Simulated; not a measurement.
Consider the ligand exchange at the Al–F bond: `[F][Al]1[CH2][O]1` + NH₃ → `[NH2][Al]1[CH2][O]1` + H–F.

Isolated molecules relaxed with PBE0-D4/def2-TZVP; ΔE leaves out vibrations. CCSD(T)/CBS is the MP2 limit (def2-TZVPP, def2-QZVPP) plus CCSD(T) − MP2 in def2-TZVPP, frozen cores. This one scheme is used for every species. Functionals use def2-TZVPP. B3LYP here is the variant with VWN-RPA as its local correlation; programs differ in this. One conformer a species, not always the lowest.

```csv
level,ΔE (kJ/mol),difference from CCSD(T)/CBS
LDA (SPW92),73.8,-9.6
PBE-D4,81.4,-2.0
r2SCANh-D4,85.3,1.9
ωB97M-V,84.4,1.0
revPBE,86.2,2.8
r2SCAN,87.1,3.7
PBE0,81.6,-1.8
B3LYP,89.0,5.6
BHLYP,88.6,5.2
HF/def2-SVP,87.4,4.0
MP2/def2-SVP,87.7,4.3
SCS-MP2/def2-TZVPP,87.1,3.7
CCSD/def2-TZVPP,85.5,2.1
HF/def2-QZVPP,92.2,8.8
MP2/CBS(def2),82.9,-0.5
CCSD/CBS(def2),84.3,0.9
CCSD(T)/CBS,83.4,0
```

Q: What do rigid-rotor, harmonic-oscillator terms from PBE0-D4/def2-TZVP frequencies (298.15 K, 1 bar) make of the CCSD(T)/CBS value? (Estimate.)

A: Computed: ΔZPE = -5.3 kJ/mol, ΔH = +79.4 kJ/mol, ΔS = -4 J/(mol·K), ΔG = +80.7 kJ/mol.

Largest T1 diagnostic among the species: 0.015.

At CCSD(T), def2-SVP lies +4.0 kJ/mol from the extrapolated value and def2-TZVPP +1.3 kJ/mol. From BLYP to BHLYP (50 % exact exchange), in def2-TZVPP and without D4, ΔE moves by −3.3 kJ/mol.

CCSD(T)/CBS has its own doubt, a few kJ/mol and more with outer-core shells, so smaller differences from it don't rank the levels.

Wall-clock times of runs on species here (2 to 8 atoms): CCSD(T)/def2-SVP single point (4 runs), 0.15 to 2.2 s each; r2SCANh-D4/def2-TZVPP single point (4 runs), 0.45 to 4.6 s each; PBE0-D4/def2-TZVP relaxation (4 runs), 0.76 to 30 s each; PBE0-D4/def2-TZVP vibrational analysis (4 runs), 1.2 to 96 s each. They ran on 2 threads of various AMD EPYC and Arm Neoverse processors (where recorded). Some hosts were shared with other jobs. The program was a development build.
